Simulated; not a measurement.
Cm19+, 77 electrons, occupied as [Xe] 4f14 5d9.

Method: scalar-relativistic Kohn-Sham, SCAN, spin-polarised, spherical densities, finite nucleus; open shells are filled with parallel spins first (spin-orbit coupling, left out, can overturn this in heavy ions); meta-GGA in the generalised Kohn-Sham scheme; Fermi nuclear charge, rms radius 5.8153 fm; computed with a radial shooting solver on a logarithmic mesh with Libxc functionals.

Energy parts (eV):
part                       energy
total                  -846041.77
kinetic                1013027.67
electron-nucleus      -2126921.56
Hartree                 281354.15
exchange-correlation    -13502.03

Orbitals (lengths in bohr, moments of r in powers of bohr; <r^-3> diverges for s and p1/2; r(max) is where P^2 peaks):
orbital  occ.  eigenvalue (eV)    r(max)  <r^-3>      <r>       <r^4>
1s up       1        -129234.4  0.007508       -  0.01280   1.558e-07
1s down     1        -129234.4  0.007508       -  0.01280   1.558e-07
2s up       1        -24928.21   0.04516       -  0.05369  0.00002085
2s down     1        -24928.02   0.04516       -  0.05369  0.00002085
2p up       3        -20466.19   0.03908   57080  0.05064  0.00001986
2p down     3        -20465.99   0.03908   57090  0.05064  0.00001986
3s up       1        -6693.871    0.1281       -   0.1386   0.0007319
3s down     1        -6693.768    0.1281       -   0.1385   0.0007318
3p up       3        -5462.953    0.1319   14100   0.1438   0.0009032
3p down     3        -5462.825    0.1319   14100   0.1438   0.0009031
3d up       5        -4459.534    0.1083    1501   0.1312   0.0007033
3d down     5        -4459.326    0.1083    1501   0.1312   0.0007033
4s up       1        -2045.337    0.2846       -   0.2983     0.01435
4s down     1        -2044.997    0.2846       -   0.2983     0.01435
4p up       3        -1641.608    0.3058    3812   0.3226     0.02026
4p down     3        -1641.322    0.3058    3811   0.3226     0.02025
4d up       5        -1257.455    0.3084   374.8   0.3337     0.02502
4d down     5        -1257.113    0.3084   374.8   0.3337     0.02500
4f up       7        -861.5988    0.2656   85.61   0.3251     0.02627
4f down     7        -861.2214    0.2656   85.64   0.3250     0.02621
5s up       1        -753.1039    0.5814       -   0.6040      0.2273
5s down     1        -751.5324    0.5809       -   0.6036      0.2268
5p up       3        -621.1222    0.6431    1009   0.6697      0.3471
5p down     3        -619.3881    0.6428    1011   0.6694      0.3469
5d up       5        -483.8009    0.7066   91.23   0.7445      0.5485
5d down     4        -482.0738    0.7062   91.26   0.7447      0.5497

The highest occupied level is 5d down at -482.07 eV. Summed over all electrons, <r^2> = 13.75 bohr^2, which gives a Langevin (diamagnetic) susceptibility term of -10.9 x 10^-6 cm^3/mol. The spin density at the nucleus is -19.60 e/bohr^3 (1s -1.53, 2s -1.79, 3s 0.04, 4s 15.12, 5s -31.43). For comparison, the ionisation energy in NIST's Atomic Spectra Database is 489 eV (theoretical). In exact Kohn-Sham theory the highest level is minus the ionisation energy, but local and semilocal functionals leave it too shallow, through self-interaction and a potential that decays too fast; potentials with the right tail come closer.

Cost: the calculation behind this took 0.27 s on one thread (processor not recorded).
